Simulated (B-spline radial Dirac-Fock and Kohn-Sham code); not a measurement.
# Elastic scattering of 927 eV electrons by neutral americium

Calculated with a radial B-spline solver, using relativistic (Dirac) partial waves in the static field of the Dirac-Fock atom with Furness-McCarthy exchange, without polarisation or absorption potentials.

```
θ (°)  dσ/dΩ (Å²/sr)  Sherman function
    5           30.4             0.001
   10           6.62             0.001
   15           2.06            -0.003
   20          0.891            -0.015
   25          0.473            -0.028
   30          0.279            -0.022
   35          0.198             0.019
   40          0.171             0.069
   45          0.154             0.098
   50          0.124             0.106
   55         0.0823             0.090
   60         0.0414             0.011
   65         0.0176            -0.287
   70         0.0191            -0.381
   75         0.0414            -0.139
   80         0.0701            -0.021
   85         0.0884             0.043
   90         0.0856             0.093
   95         0.0627             0.150
  100         0.0310             0.243
  105        0.00726             0.403
  110        0.00423            -0.740
  115         0.0249            -0.360
  120         0.0606            -0.217
  125         0.0946            -0.157
  130          0.111            -0.127
  135         0.0999            -0.113
  140         0.0668            -0.114
  145         0.0275            -0.148
  150        0.00348            -0.391
  155         0.0125             0.018
  160         0.0606             0.014
  165          0.138             0.006
  170          0.224             0.002
  175          0.290             0.001
```

The total elastic cross section is 3.98 Å², the first transport cross section 0.825 Å² and the second, weighted with (3/2) sin²θ, 0.900 Å². The mean deflection is ⟨1 − cos θ⟩ = 0.207, and 8.9 % of the collisions scatter beyond 90°.

On this grid of angles the cross section has minima near 65°, 110°, 150°, from interference among the few low partial waves with large phase shifts.

Phase shifts modulo π (rad) for κ = −1 to −5: -0.419, 0.414, 1.379, -0.855, 0.249.
